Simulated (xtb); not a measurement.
Relaxation of CH8OSi2 (intended: SMILES C[SiH2][SiH2]O; every atom displaced at random, sigma 0.10 A). Method: GFN2-xTB as run in xtb 6.7.1.

```bash
xtb start.xyz --gfn 2 --chrg 0 --uhf 0 --ohess vtight --cycles 600 --iterations 500
```

```xyz
12

C     -0.740252    -0.870630     1.462172
Si     0.686180    -0.784187     0.236315
Si     0.073540     0.753890    -1.145998
O      0.064456     2.270534    -0.584832
H     -0.624259    -1.513830     2.354686
H     -1.626831    -1.275235     1.046091
H     -0.890072     0.007816     1.961910
H      1.913114    -0.466176     1.039991
H      0.959185    -1.969547    -0.469401
H     -0.927222     0.219604    -2.172910
H      1.297234     0.749586    -2.332849
H     -0.185199     2.878129    -1.395216
```

Output:

```
   -------------------------------------------------
          |                Calculation Setup                |
           -------------------------------------------------

          program call               : xtb start.xyz --gfn 2 --chrg 0 --uhf 0 --ohess vtight --cycles 600 --iterations 500
          coordinate file            : start.xyz


           -------------------------------------------------
          |                 G F N 2 - x T B                 |
           -------------------------------------------------

        Reference                      10.1021/acs.jctc.8b01176
      * Hamiltonian:
        H0-scaling (s, p, d)           1.850000    2.230000    2.230000
        zeta-weighting                 0.500000
      * Dispersion:
        s8                             2.700000
        a1                             0.520000
        a2                             5.000000
        s9                             5.000000
      * Repulsion:
        kExp                           1.500000    1.000000
        rExp                           1.000000
      * Coulomb:
        alpha                          2.000000
        third order                    shell-resolved
        anisotropic                    true
        a3                             3.000000
        a5                             4.000000
        cn-shift                       1.200000
        cn-exp                         4.000000
        max-rad                        5.000000


          ...................................................
          :                      SETUP                      :
          :.................................................:
          :  # basis functions                  36          :
          :  # atomic orbitals                  34          :
          :  # shells                           18          :
          :  # electrons                        26          :
          :  max. iterations                   500          :
          :  Hamiltonian                  GFN2-xTB          :
          :  restarted?                      false          :
          :  GBSA solvation                  false          :
          :  PC potential                    false          :
          :  electronic temp.          300.0000000     K    :
          :  accuracy                    1.0000000          :
          :  -> integral cutoff          0.2500000E+02      :
          :  -> integral neglect         0.1000000E-07      :
          :  -> SCF convergence          0.1000000E-05 Eh   :
          :  -> wf. convergence          0.1000000E-03 e    :
          :  Broyden damping             0.4000000          :
          :  net charge                          0          :
          :  unpaired electrons                  0          :
          ...................................................

 iter      E             dE          RMSdq      gap      omega  full diag
   1    -13.7827871 -0.137828E+02  0.597E+00    4.66       0.0  T
   2    -13.8733099 -0.905228E-01  0.358E+00    4.16       1.0  T
   3    -13.8771041 -0.379423E-02  0.247E+00    4.23       1.0  T
   4    -13.8784517 -0.134760E-02  0.119E+00    4.17       1.0  T
   5    -13.8780505  0.401289E-03  0.616E-01    4.21       1.0  T
   6    -13.8788025 -0.752093E-03  0.239E-01    4.18       1.0  T
   7    -13.8788398 -0.372644E-04  0.130E-01    4.18       1.0  T
   8    -13.8788592 -0.193624E-04  0.479E-02    4.17       1.0  T
   9    -13.8788628 -0.362826E-05  0.210E-02    4.17       1.4  T
  10    -13.8788629 -0.124590E-06  0.110E-02    4.17       2.6  T
  11    -13.8788632 -0.281904E-06  0.335E-03    4.17       8.6  T
  12    -13.8788632 -0.110542E-07  0.663E-04    4.17      43.6  T
  13    -13.8788632 -0.370251E-09  0.369E-04    4.17      78.2  T

   *** convergence criteria satisfied after 13 iterations ***

         #    Occupation            Energy/Eh            Energy/eV
      -------------------------------------------------------------
         1        2.0000           -0.7857637             -21.3817
       ...           ...                  ...                  ...
         7        2.0000           -0.4766034             -12.9690
         8        2.0000           -0.4747640             -12.9190
         9        2.0000           -0.4560375             -12.4094
        10        2.0000           -0.4255558             -11.5800
        11        2.0000           -0.4112579             -11.1909
        12        2.0000           -0.3926588             -10.6848
        13        2.0000           -0.3635741              -9.8934 (HOMO)
        14                         -0.2102447              -5.7211 (LUMO)
        15                         -0.1912408              -5.2039
        16                         -0.1593932              -4.3373
        17                         -0.1449576              -3.9445
        18                         -0.1130227              -3.0755
       ...                                ...                  ...
[...]
molecular quadrupole (traceless):
                xx          xy          yy          xz          yz          zz
 q only:       -1.310      -0.815       0.575      -0.337      -1.661       0.735
  q+dip:       -2.133      -1.060       1.453      -1.480      -2.763       0.679
   full:       -2.813       0.145       2.965      -2.068      -3.944      -0.151

           -------------------------------------------------
          |                Geometry Summary                 |
           -------------------------------------------------

      molecular mass/u    :       92.2446642
   center of mass at/Å    :        0.2053777       0.3910369      -0.1760086
  moments of inertia/u·Å² :        0.4934132E+02   0.2428412E+03   0.2769219E+03
rotational constants/cm⁻¹ :        0.3416535E+00   0.6941833E-01   0.6087505E-01

 * 11 selected distances

     #   Z          #   Z                                           value/Å
     1   6 C        2  14 Si                                      1.9009369
     2  14 Si       3  14 Si                                      2.3002621 (max)
     3  14 Si       4   8 O                                       1.6313187
     1   6 C        5   1 H                                       1.0853424
     1   6 C        6   1 H                                       1.0863592
     1   6 C        7   1 H                                       1.0863617
     2  14 Si       8   1 H                                       1.4730878
     2  14 Si       9   1 H                                       1.4742321
     3  14 Si      10   1 H                                       1.4726702
     3  14 Si      11   1 H                                       1.4725279
     4   8 O       12   1 H                                       0.9534069 (min)

 * 6 distinct bonds (by element types)

   Z      Z             #   av. dist./Å        max./Å        min./Å
   1 H    6 C           3     1.0860211     1.0863617     1.0853424
   1 H    8 O           1     0.9534069     0.9534069     0.9534069
   1 H   14 Si          4     1.4731295     1.4742321     1.4725279
   6 C   14 Si          1     1.9009369     1.9009369     1.9009369
   8 O   14 Si          1     1.6313187     1.6313187     1.6313187
  14 Si  14 Si          1     2.3002621     2.3002621     2.3002621

           -------------------------------------------------
          |               Frequency Printout                |
           -------------------------------------------------
 projected vibrational frequencies (cm⁻¹)
eigval :       -0.00    -0.00    -0.00    -0.00     0.00     0.00
eigval :       27.05   119.55   133.49   183.75   288.87   377.11
eigval :      453.30   470.17   570.47   620.00   651.04   717.44
eigval :      749.38   806.40   818.10   818.38   830.41   861.87
eigval :      878.19  1374.87  1496.82  1500.24  2135.40  2163.09
eigval :     2172.42  2186.92  3031.42  3034.67  3045.65  3654.52
 reduced masses (amu)
   1: 18.12   2: 20.81   3: 18.05   4: 20.50   5: 18.55   6: 13.85   7: 13.92   8: 14.64
   9:  2.23  10: 17.19  11:  2.20  12:  3.29  13:  6.44  14: 23.71  15:  1.31  16:  3.21
  17:  2.31  18:  3.61  19: 14.45  20:  2.97  21:  4.51  22:  4.09  23:  4.40  24:  4.39
  25: 17.24  26:  3.05  27:  1.60  28:  1.60  29:  2.05  30:  2.06  31:  1.67  32:  1.64
  33:  1.95  34:  1.65  35:  1.58  36:  1.88
 IR intensities (km·mol⁻¹)
   1:  0.40   2:  0.17   3:  0.12   4:  0.08   5:  0.17   6:  0.15   7:  0.14   8:  0.73
   9:  0.05  10:  1.15  11: 39.40  12:119.20  13: 10.82  14:  1.07  15:  5.87  16: 59.00
  17:480.09  18:206.81  19: 14.55  20:147.57  21:357.58  22:155.97  23:139.98  24:111.56
  25:128.61  26:  5.19  27:  0.07  28:  0.53  29:154.59  30:743.59  31: 65.11  32:377.19
  33: 41.46  34: 27.75  35: 19.00  36:  3.85
 Raman intensities (Ä⁴*amu⁻¹)
Molecule has no symmetry elements
It seems to be the C1 point group
   1:  0.00   2:  0.00   3:  0.00   4:  0.00   5:  0.00   6:  0.00   7:  0.00   8:  0.00
   9:  0.00  10:  0.00  11:  0.00  12:  0.00  13:  0.00  14:  0.00  15:  0.00  16:  0.00
  17:  0.00  18:  0.00  19:  0.00  20:  0.00  21:  0.00  22:  0.00  23:  0.00  24:  0.00
  25:  0.00  26:  0.00  27:  0.00  28:  0.00  29:  0.00  30:  0.00  31:  0.00  32:  0.00
  33:  0.00  34:  0.00  35:  0.00  36:  0.00
 output can be read by thermo (or use thermo option).
 writing <g98.out> molden fake output.
 recommended (thermochemical) frequency scaling factor: 1.0
           -------------------------------------------------
          |             Thermodynamic Functions             |
           -------------------------------------------------

c1  symmetry found (for desy threshold:  0.10E+00) used in thermo

          ...................................................
          :                      SETUP                      :
          :.................................................:
          :  # frequencies                          30      :
          :  # imaginary freq.                       0      :
          :  linear?                             false      :
          :  only rotor calc.                    false      :
          :  symmetry                               c1      :
          :  rotational number                       1      :
          :  scaling factor                  1.0000000      :
          :  rotor cutoff                   50.0000000 cm⁻¹ :
          :  imag. cutoff                  -20.0000000 cm⁻¹ :
          :.................................................:

    mode    ω/cm⁻¹     T·S(HO)/kcal·mol⁻¹    T·S(FR)/kcal·mol⁻¹   T·S(vib)
   ------------------------------------------------------------------------
       1     27.05    -1.79918 (  7.89%)    -1.23753 ( 92.11%)    -1.28187
       2    119.55    -0.92656 ( 97.03%)    -0.79810 (  2.97%)    -0.92275
       3    133.49    -0.86317 ( 98.07%)    -0.76543 (  1.93%)    -0.86128
       4    183.75    -0.68274 ( 99.45%)    -0.67083 (  0.55%)    -0.68268
       5    288.87    -0.44143 ( 99.91%)    -0.53686 (  0.09%)    -0.44152
   ------------------------------------------------------------------------

   temp. (K)  partition function   enthalpy   heat capacity  entropy
                                   cal/mol     cal/K/mol   cal/K/mol   J/K/mol
 298.15  VIB   185.                 3269.072     21.024     19.590
         ROT  0.139E+06              888.752      2.981     26.517
         INT  0.258E+08             4157.824     24.005     46.106
         TR   0.857E+27             1481.254      4.968     39.459
         TOT                        5639.0778    28.9734    85.5658   358.0075

       T/K    H(0)-H(T)+PV         H(T)/Eh          T*S/Eh         G(T)/Eh
   ------------------------------------------------------------------------
    298.15    0.898644E-02    0.913900E-01    0.406551E-01    0.507349E-01
   ------------------------------------------------------------------------

         :::::::::::::::::::::::::::::::::::::::::::::::::::::
         ::                  THERMODYNAMIC                  ::
         :::::::::::::::::::::::::::::::::::::::::::::::::::::
         :: total free energy         -13.725687595246 Eh   ::
         ::.................................................::
         :: total energy              -13.776422499932 Eh   ::
         :: zero point energy           0.082403556703 Eh   ::
         :: G(RRHO) w/o ZPVE           -0.031668652016 Eh   ::
         :: G(RRHO) contrib.            0.050734904687 Eh   ::
         :::::::::::::::::::::::::::::::::::::::::::::::::::::

optimized geometry written to: xtbopt.xyz


           -------------------------------------------------
          | TOTAL ENERGY              -13.776422499932 Eh   |
          | TOTAL ENTHALPY            -13.685032500748 Eh   |
          | TOTAL FREE ENERGY         -13.725687595246 Eh   |
          | GRADIENT NORM               0.000092941975 Eh/α |
          | HOMO-LUMO GAP               4.566228110577 eV   |
           -------------------------------------------------
```

The run did not converge; its last values are not results. Cause: the optimiser ran out of steps.
